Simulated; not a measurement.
The nuclear charge of neutral uranium is varied continuously with 92 electrons held in [Rn] 5f3 6d1 7s2. Method: scalar-relativistic Kohn-Sham, LDA (Slater exchange, Perdew-Wang correlation), spin-polarised, spherical densities, point nucleus; open shells are filled with parallel spins first (spin-orbit coupling, left out, can overturn this in heavy ions); computed with a radial shooting solver on a logarithmic mesh with Libxc functionals. By the Hellmann-Feynman theorem dE/dZ = E(electron-nucleus)/Z, the electronic potential at the nucleus. The scalar-relativistic energy here is not variational (the density holds large components alone), so the two differ by a part that grows with Z.

| Z | E (hartree) | E(electron-nucleus)/Z (hartree) | HOMO | e(HOMO) (eV) | <r> HOMO (bohr) |
|---|---|---|---|---|---|
| 91.75 | -27770.5560 | -766.483 | 6d | -1.253 | 3.422 |
| 92 | -27965.1544 | -770.032 | 6d | -2.791 | 3.185 |
| 92.25 | -28160.6709 | -773.587 | 6d | -4.504 | 3.007 |
| 92.5 | -28357.1074 | -777.150 | 6d | -6.367 | 2.864 |
| 92.75 | -28554.4665 | -780.722 | 6d | -8.362 | 2.746 |
| 93 | -28752.7506 | -784.303 | 6d | -10.478 | 2.645 |

The central difference of E at Z = 92 is -780.230 hartree, to compare with the third column; the second derivative is -14.7 hartree.

Timing: 6 timed runs behind this took 0.46 to 0.48 s of wall time each (median 0.47 s), on one thread (processor not recorded).
